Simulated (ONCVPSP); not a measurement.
**Pseudopotential generation for Ho: ONCV, PBE, scalar-relativistic.**

* Element: holmium (Ho)
* Generator: ONCVPSP 4.0.1
* Type: optimised norm-conserving Vanderbilt (ONCV)
* Functional: PBE
* Relativity: scalar-relativistic
* Frozen core: [Kr] 4d10
* Valence charge: 21
* Reference configuration: 4f11 5s2 5p6 6s2
* Partial waves: 5s+6s: rc 1.65 bohr, ncon 5, nbas 10, qcut 9.6 1/bohr, 3 projectors, debl 2.7 Ha; 5p: rc 1.90 bohr, ncon 4, nbas 7, qcut 6.5 1/bohr, 2 projectors, debl 0.7 Ha; d scattering state at 0.38 Ha: rc 1.65 bohr, ncon 4, nbas 9, qcut 6.7 1/bohr, 3 projectors, debl 1.4 Ha; 4f: rc 0.90 bohr, ncon 4, nbas 9, qcut 19.4 1/bohr, 3 projectors, debl 0.6 Ha
* Local potential: polynomial inside 0.80 bohr (lpopt 5, dvloc0 0 Ha)
* Core correction: none

All-electron outer shells of the reference configuration (PBE, scalar-relativistic, ld1.x):

| shell | level (eV) | outermost node (bohr) | outermost maximum (bohr) |
| --- | --- | --- | --- |
| 5s | -50.38 | 0.61 | 1.14 |
| 5p | -25.87 | 0.66 | 1.29 |
| 6s | -3.79 | 1.55 | 3.43 |
| 4f | -3.14 | – | 0.53 |

(1) Does the generator finish with these settings?

## Answers

(1) No. ONCVPSP 4.0.1 stopped with "ERROR pspot: first pseudo wave function has node, program will stop": the optimised pseudo-wave of the first projector has a node, so the radial equation cannot be inverted for a potential. It happened in the s channel.

The ONCVPSP run behind this lasted 0.3 s of wall time on one thread (processor not recorded).
